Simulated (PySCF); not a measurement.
The aim was a calculation of C2H6, charge +1, doublet, geometry from GFN2-xTB (a state made from the parent by changing its charge; the spin is typed, not shown lowest) with B3LYP/cc-pVDZ, IEF-PCM(water) run with PySCF.

PySCF was given this input:
```python
from pyscf import gto, scf, dft, solvent

mol = gto.M(
    atom='''
C    -0.718112    0.139193   -0.027591
C     0.718112   -0.139193    0.027591
H    -1.254864   -0.576704   -0.687777
H    -0.966643    1.166859   -0.287979
H    -1.236980   -0.168413    0.906546
H     0.966643   -1.166859    0.287979
H     1.254864    0.576704    0.687777
H     1.236980    0.168413   -0.906546
''',
    basis='cc-pvdz',
    charge=1,
    spin=1,
    verbose=4,
)

mf = dft.UKS(mol)
mf.xc = 'b3lyp'
mf = mf.PCM()
mf.with_solvent.method = 'IEFPCM-SMD'
mf.with_solvent.eps = 78.3553
mf.kernel()
```

Output, abridged:

```
level_shift factor = 0
DIIS = <class 'pyscf.scf.diis.CDIIS'>
diis_start_cycle = 1
diis_space = 8
diis_damp = 0
SCF conv_tol = 1e-09
SCF conv_tol_grad = None
SCF max_cycles = 50
direct_scf = True
direct_scf_tol = 1e-13
number electrons alpha = 9  beta = 8
XC library pyscf.dft.libxc version 7.1.2
    S. Lehtola, C. Steigemann, M. J. T. Oliveira, and M. A. L. Marques,  SoftwareX 7, 1–5 (2018)
XC functionals = b3lyp
    P. J. Stephens, F. J. Devlin, C. F. Chabalowski, and M. J. Frisch,  J. Phys. Chem. 98, 11623 (1994)
radial grids:
    Treutler-Ahlrichs [JCP 102, 346 (1995); DOI:10.1063/1.469408] (M4) radial grids

becke partition: Becke, JCP 88, 2547 (1988); DOI:10.1063/1.454033
pruning grids: <function nwchem_prune>
grids dens level: 3
symmetrized grids: False
atomic radii adjust function: <function treutler_atomic_radii_adjust>
small_rho_cutoff = 0
******** <class 'pyscf.solvent.pcm.PCM'> (In testing) ********

WARN: PCM is an experimental feature. It is still in testing.
Features and APIs may be changed in the future.

lebedev_order = 29 (302 grids per sphere)
eps = 78.3553
frozen = False
Set gradient conv threshold to 3.16228e-05
tot grids = 87088
Traceback (most recent call last):
  File "input.py", line 25, in <module>
  File "<string>", line 2, in kernel
  File "site-packages/pyscf/scf/hf.py", line 2099, in scf
  File "site-packages/pyscf/scf/hf.py", line 132, in kernel
  File "site-packages/pyscf/solvent/_attach_solvent.py", line 88, in get_veff
  File "site-packages/pyscf/solvent/ddcosmo.py", line 764, in kernel
  File "site-packages/pyscf/solvent/pcm.py", line 470, in _get_vind
  File "site-packages/pyscf/solvent/pcm.py", line 445, in build
RuntimeError: Unknown implicit solvent model: IEFPCM-SMD
```

Task: Find the mistake and give the fix.

Result: The model's name is misspelt. The program stops before any SCF cycle: `RuntimeError: Unknown implicit solvent model: IEFPCM-SMD`. Mend: 'IEF-PCM'.
```diff
 mf = mf.PCM()
-mf.with_solvent.method = 'IEFPCM-SMD'
+mf.with_solvent.method = 'IEF-PCM'
 mf.with_solvent.eps = 78.3553
```
The mended run converges to -79.51278 Eh.
